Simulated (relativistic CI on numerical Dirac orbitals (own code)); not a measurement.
## What each ingredient does to the levels of Rf36+

Base calculation: Dirac-Coulomb-Breit CI, separate exchange-only KLI orbitals for each configuration, model QED (radiative potential, 1s self-energy scaled to tabulated hydrogen-like ionisation energies), unscaled Slater integrals.

CI space (outside the closed core [Kr] 4d10): 4f14.5s2.5p6, 4f14.5s2.5p5.5d, 4f14.5s2.5p5.5f, 4f14.5s.5p6.5d, 4f14.5s2.5p5.5g, 4f14.5s.5p6.5f, 4f14.5s2.5p5.6s, 4f14.5s.5p6.5g, 4f14.5s2.5p5.6p, 4f14.5s2.5p5.6d, 4f14.5s.5p6.6s, 4f13.5s2.5p6.5d, 4f14.5s.5p6.6p, 4f14.5s2.5p5.6f, 4f14.5p6.5d.5f, 4f14.5s2.5p5.7s, 4f14.5p6.5d2, 4f14.5p5.5d3, 4f14.5p5.5d2.5f, 4f14.5p5.5d2.5g, 4f14.5p5.5d2.6s, 4f14.5p6.5f2, 4f14.5p5.5d.5f2, 4f14.5p5.5f3, 4f14.5p5.5f2.5g, 4f14.5p5.5f2.6s, 4f14.5p6.5g2, 4f14.5p5.5d.5g2, 4f14.5p5.5f.5g2, 4f14.5p5.5g3, 4f14.5p5.5g2.6s. Double excitations out of closed p, d and f shells are left out; levels of such configurations are missing from the list, as are those of other unlisted configurations, and high levels can miss mixing partners. These lack a partner that the ground configuration has and come out too high: 4f14.5s2.5p5.6p, 4f14.5s2.5p5.6d, 4f13.5s2.5p6.5d, 4f14.5s2.5p5.6f, 4f14.5s2.5p5.7s.

The lowest level and the first level of each name with at least 55 % of one term (blank where a level has no safe partner in the second run):

```csv
Level,Base (cm⁻¹),Shift (cm⁻¹)
4f14.5s2.5p6 1S_0,0,0
4f14.5s2.5p5.5d 3P°_0,1087703,+2358
4f14.5s2.5p5.5d 3P°_1,1121836,+2341
4f14.5s2.5p5.5d 3F°_3,1136404,+2361
4f14.5s2.5p5.5d 3F°_4,1326156,+1940
4f14.5s2.5p5.5d 3D°_3,1376116,+1937
4f14.5s2.5p5.5d 3F°_2,2371410,+2459
4f14.5s2.5p5.5f 3D_1,2757488,+2823
4f14.5s2.5p5.5f 3D_2,2793022,+2629
4f14.5s2.5p5.5f 3G_4,2808847,+2386
4f14.5s2.5p5.5f 3F_3,2825116,+2401
4f14.5s2.5p5.5f 3G_5,2846947,+2198
4f14.5s2.5p5.5f 3F_4,2889384,+2195
4f14.5s2.5p5.5f 1D_2,2912995,+2291
```

At this charge energies of transitions that change n are usually good to better than 1 %, and those within a shell (Δn = 0) to a few per cent.

Q: One thing was changed in a second run, which moved the levels as shown. Which?
A. QED terms removed
B. only the first 3 configurations
C. configuration mixing switched off
D. Breit term removed

A: A. QED terms removed. QED shifts follow the density of s (and p1/2) electrons at the nucleus, so configurations move by their count of such electrons; where none moves, the smaller shifts of p3/2 electrons and of j = l + 1/2 against j = l − 1/2 set the pattern.

LS names give the leading component of a level, which can be under half, so a name can repeat, a term be missing and a line seem to break the LS rules.

Time and hardware: of two timed runs behind this, the shorter needed 6.6 s of wall time and the longer 9.6 s, on one thread of AMD EPYC 7R43 (Zen 3). The hosts were shared with other jobs.
